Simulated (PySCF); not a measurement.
The numbers are results of ωB97X-D3(BJ)/def2-TZVP // B3LYP-D3(BJ)/def2-TZVP (PySCF), not measurements. All species are isolated molecules in the gas phase. One relaxed conformer stands for a flexible species; it need not be the lowest. Delta-SCF ions had no search for a lower state. Excitations are Tamm–Dancoff values on a coarser integration grid. The basis has no diffuse functions, so Rydberg states are missing or too high.

Reference species (SMILES): `O([SiH]=O)[SiH2][SiH3]` (O–Si–O–Si torsion 0°, Si–O–Si–Si torsion 0°) (neutral, multiplicity 1).

| Property | Result |
|---|---|
| S1 excitation (TDA) | 5.71 eV |
| vertical ionisation energy (Delta-SCF) | 10.51 eV |
| HOMO–LUMO gap | 11.62 eV |
| S1–T1 gap (TDA) | 0.29 eV |

After one change: the S1 excitation (TDA) falls by 1.91 eV; the vertical ionisation energy (Delta-SCF) decreases by 0.74 eV; the HOMO–LUMO gap falls by 2.12 eV; the S1–T1 gap (TDA) rises by 0.22 eV.

Task: Which change was made? The new species is one of these.
A) `O=[SiH][Si@@H](O)[SiH3]` (O–Si–Si–Si torsion 119°, Si–Si–O–H torsion -2°)
B) `O=[Si](O)[SiH2][SiH3]` (Si–Si–O–H torsion -178°, O–Si–Si–Si torsion -108°)
C) `O1[SiH2]O[SiH2][SiH2]1`
D) `O[Si@@]1([SiH3])O[SiH2]1` (H–O–Si–Si torsion 178°)

Result: A, `O=[SiH][Si@@H](O)[SiH3]` (O–Si–Si–Si torsion 119°, Si–Si–O–H torsion -2°)
